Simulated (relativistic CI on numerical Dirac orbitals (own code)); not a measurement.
Og100+: computed level list

Method of calculation: Dirac-Coulomb-Breit CI, orbitals from a KLI potential per configuration, QED by a radiative potential, unscaled Slater integrals (own radial code, finite nucleus).

Configurations in the expansion (outside the closed core [Ne]): 3s2 3p6, 3s2 3p5 3d, 3s 3p6 3d, 3s2 3p5 4s, 3s2 3p5 4p, 3s2 3p5 4d, 3s2 3p5 4f, 3s 3p6 4s, 3p6 3d2, 3p5 3d3, 3p5 3d2 4s, 3p5 3d2 4p, 3p5 3d2 4d, 3p5 3d2 4f. Double excitations out of closed p, d and f shells are left out; levels of such configurations are missing from the list, as are those of other unlisted configurations, and high levels can miss mixing partners.

| No. | Configuration | Term | J | E (10³ cm⁻¹) | % | jj configuration (%) |
| --- | --- | --- | --- | --- | --- | --- |
| 1 | 3s2 3p6 | 1S | 0 | 0.0 | 100 | closed (100) |
| 2 | 3s2 3p5 3d | 3P° | 0 | 3575.9 | 100 | 3p3/2^3 3d3/2 (100) |
| 3 | 3s2 3p5 3d | 3F° | 3 | 3760.2 | 54 | 3p3/2^3 3d3/2 (100) |
| 4 | 3s2 3p5 3d | 3P° | 1 | 3760.2 | 57 | 3p3/2^3 3d3/2 (100) |
| 5 | 3s2 3p5 3d | 3D° | 2 | 3839.6 | 53 | 3p3/2^3 3d3/2 (100) |
| 6 | 3s2 3p5 3d | 3F° | 4 | 9058.4 | 100 | 3p3/2^3 3d5/2 (100) |
| 7 | 3s2 3p5 3d | 1D° | 2 | 9154.7 | 47 | 3p3/2^3 3d5/2 (100) |
| 8 | 3s2 3p5 3d | 3D° | 3 | 9309.7 | 71 | 3p3/2^3 3d5/2 (100) |
| 9 | 3s2 3p5 3d | 1P° | 1 | 9737.5 | 60 | 3p3/2^3 3d5/2 (100) |
| 10 | 3s2 3p5 3d | 3F° | 2 | 35921.3 | 74 | 3p1/2 3p3/2^4 3d3/2 (100) |
| 11 | 3s2 3p5 3d | 3D° | 1 | 36528.1 | 49 | 3p1/2 3p3/2^4 3d3/2 (100) |
| 12 | 3s 3p6 3d | 3D | 1 | 39386.9 | 100 | 3s 3d3/2 (100) |
| 13 | 3s 3p6 3d | 3D | 2 | 39506.6 | 63 | 3s 3d3/2 (100) |
| 14 | 3s2 3p5 3d | 3P° | 2 | 41385.6 | 47 | 3p1/2 3p3/2^4 3d5/2 (100) |
| 15 | 3s2 3p5 3d | 3F° | 3 | 41451.4 | 44 | 3p1/2 3p3/2^4 3d5/2 (100) |
| 16 | 3s 3p6 3d | 3D | 3 | 44786.6 | 100 | 3s 3d5/2 (100) |
| 17 | 3s 3p6 3d | 1D | 2 | 45027.1 | 63 | 3s 3d5/2 (100) |
| 18 | 3s2 3p5 4s | 3P° | 2 | 50014.5 | 100 | 3p3/2^3 4s (100) |
| 19 | 3s2 3p5 4s | 1P° | 1 | 50085.3 | 67 | 3p3/2^3 4s (100) |
| 20 | 3s2 3p5 4p | 3P | 1 | 51341.5 | 50 | 3p3/2^3 4p1/2 (100) |
| 21 | 3s2 3p5 4p | 3D | 2 | 51361.7 | 50 | 3p3/2^3 4p1/2 (100) |
| 22 | 3s2 3p5 4p | 3D | 3 | 63895.9 | 100 | 3p3/2^3 4p3/2 (100) |
| 23 | 3s2 3p5 4p | 1P | 1 | 63896.8 | 56 | 3p3/2^3 4p3/2 (100) |
| 24 | 3s2 3p5 4p | 3P | 2 | 63989.0 | 67 | 3p3/2^3 4p3/2 (100) |
| 25 | 3s2 3p5 4p | 1S | 0 | 64325.2 | 65 | 3p3/2^3 4p3/2 (100) |
| 26 | 3s2 3p5 4d | 3P° | 0 | 65562.1 | 100 | 3p3/2^3 4d3/2 (100) |
| 27 | 3s2 3p5 4d | 3F° | 3 | 65628.3 | 53 | 3p3/2^3 4d3/2 (100) |
| 28 | 3s2 3p5 4d | 3P° | 1 | 65630.5 | 56 | 3p3/2^3 4d3/2 (100) |
| 29 | 3s2 3p5 4d | 3D° | 2 | 65691.8 | 54 | 3p3/2^3 4d3/2 (100) |
| 30 | 3s2 3p5 4d | 3F° | 4 | 67816.1 | 100 | 3p3/2^3 4d5/2 (100) |
| 31 | 3s2 3p5 4d | 1P° | 1 | 67859.7 | 61 | 3p3/2^3 4d5/2 (100) |
| 32 | 3s2 3p5 4d | 1D° | 2 | 67859.9 | 47 | 3p3/2^3 4d5/2 (100) |
| 33 | 3s2 3p5 4d | 3D° | 3 | 67910.8 | 71 | 3p3/2^3 4d5/2 (100) |
| 34 | 3s2 3p5 4f | 3D | 1 | 69053.7 | 100 | 3p3/2^3 4f5/2 (100) |
| 35 | 3s2 3p5 4f | 3G | 4 | 69134.9 | 54 | 3p3/2^3 4f5/2 (100) |
| 36 | 3s2 3p5 4f | 3D | 2 | 69176.9 | 49 | 3p3/2^3 4f5/2 (99) |
| 37 | 3s2 3p5 4f | 3F | 3 | 69217.6 | 50 | 3p3/2^3 4f5/2 (100) |
| 38 | 3s2 3p5 4f | 3G | 5 | 69966.3 | 100 | 3p3/2^3 4f7/2 (100) |
| 39 | 3s2 3p5 4f | 1F | 3 | 70050.2 | 44 | 3p3/2^3 4f7/2 (100) |
| 40 | 3s2 3p5 4f | 3F | 4 | 70117.6 | 71 | 3p3/2^3 4f7/2 (100) |
| 41 | 3s2 3p5 4f | 1D | 2 | 70166.5 | 62 | 3p3/2^3 4f7/2 (99) |
| 42 | 3p6 3d2 | 3F | 2 | 79022.6 | 69 | 3d3/2^2 (100) |
| 43 | 3p6 3d2 | 3P | 0 | 79421.7 | 62 | 3d3/2^2 (100) |
| 44 | 3s2 3p5 4s | 3P° | 0 | 82420.6 | 100 | 3p1/2 3p3/2^4 4s (100) |
| 45 | 3s2 3p5 4s | 3P° | 1 | 82443.7 | 67 | 3p1/2 3p3/2^4 4s (100) |
| 46 | 3p5 3d3(2D) | 3D° | 2 | 82654.2 | 28 | 3p3/2^3 3d3/2^3 (100) |
| 47 | 3p5 3d3(2D) | 3P° | 1 | 82778.2 | 25 | 3p3/2^3 3d3/2^3 (99) |
| 48 | 3p5 3d3(2D) | 3F° | 3 | 82785.1 | 26 | 3p3/2^3 3d3/2^3 (100) |
| 49 | 3p5 3d3(2D) | 3P° | 0 | 82808.2 | 54 | 3p3/2^3 3d3/2^3 (100) |
| 50 | 3s2 3p5 4p | 3D | 1 | 83711.0 | 74 | 3p1/2 3p3/2^4 4p1/2 (100) |
| 51 | 3s2 3p5 4p | 3P | 0 | 84064.2 | 65 | 3p1/2 3p3/2^4 4p1/2 (100) |
| 52 | 3p6 3d2 | 3F | 3 | 84379.0 | 100 | 3d3/2 3d5/2 (100) |
| 53 | 3p6 3d2 | 3P | 2 | 84537.8 | 50 | 3d3/2 3d5/2 (100) |
| 54 | 3p6 3d2 | 1G | 4 | 84569.2 | 78 | 3d3/2 3d5/2 (100) |
| 55 | 3p6 3d2 | 3P | 1 | 84640.7 | 100 | 3d3/2 3d5/2 (100) |
| 56 | 3s 3p6 4s | 3S | 1 | 85790.0 | 100 | 3s 4s (100) |
| 57 | 3s 3p6 4s | 1S | 0 | 86064.2 | 100 | 3s 4s (100) |
| 58 | 3p5 3d3(4F) | 5F° | 3 | 87857.0 | 37 | 3p3/2^3 3d3/2^2 3d5/2 (100) |
| 59 | 3p5 3d3(4F) | 5G° | 4 | 87926.1 | 32 | 3p3/2^3 3d3/2^2 3d5/2 (100) |
| 60 | 3p5 3d3(2P) | 3P° | 2 | 87965.7 | 21 | 3p3/2^3 3d3/2^2 3d5/2 (100) |
| 61 | 3p5 3d3(2G) | 3H° | 6 | 87982.4 | 41 | 3p3/2^3 3d3/2^2 3d5/2 (100) |
| 62 | 3p5 3d3(2F) | 3G° | 5 | 88015.4 | 35 | 3p3/2^3 3d3/2^2 3d5/2 (100) |
| 63 | 3p5 3d3(4F) | 5D° | 2 | 88035.4 | 37 | 3p3/2^3 3d3/2^2 3d5/2 (100) |
| 64 | 3p5 3d3(4F) | 5D° | 1 | 88044.2 | 38 | 3p3/2^3 3d3/2^2 3d5/2 (100) |
| 65 | 3p5 3d3(2H) | 3H° | 4 | 88056.2 | 27 | 3p3/2^3 3d3/2^2 3d5/2 (100) |
| 66 | 3p5 3d3(4F) | 3G° | 3 | 88061.3 | 41 | 3p3/2^3 3d3/2^2 3d5/2 (100) |
| 67 | 3p5 3d3(4F) | 5D° | 0 | 88077.5 | 42 | 3p3/2^3 3d3/2^2 3d5/2 (100) |
| 68 | 3p5 3d3(4F) | 3G° | 4 | 88145.2 | 38 | 3p3/2^3 3d3/2^2 3d5/2 (100) |
| 69 | 3p5 3d3(4P) | 3D° | 2 | 88195.8 | 33 | 3p3/2^3 3d3/2^2 3d5/2 (100) |
| 70 | 3p5 3d3(2P) | 3S° | 1 | 88220.4 | 31 | 3p3/2^3 3d3/2^2 3d5/2 (100) |

Energies count from the lowest computed level; ° marks odd parity. Percentages are summed over parent terms; the parents shown are those of the largest component, closed shells are left out there. Filled j subshells are mostly left out of the jj labels.

The mean weight of the leading LS term, summed over parents, in these 70 levels is 62 %, and that of the leading jj configuration (from the same eigenvectors) 100 %, so jj coupling describes them better and the LS labels are nominal.

At this charge energies of transitions that change n are usually good to better than 1 %, and those within a shell (Δn = 0) to a few per cent.

LS names give the leading component of a level, which can be under half, so a name can repeat, a term be missing and a line seem to break the LS rules.

Run time: the run behind this needed 1.2 s of wall time on one thread of Intel Xeon Platinum 8375C (Ice Lake). The host was shared, so the time is rough.
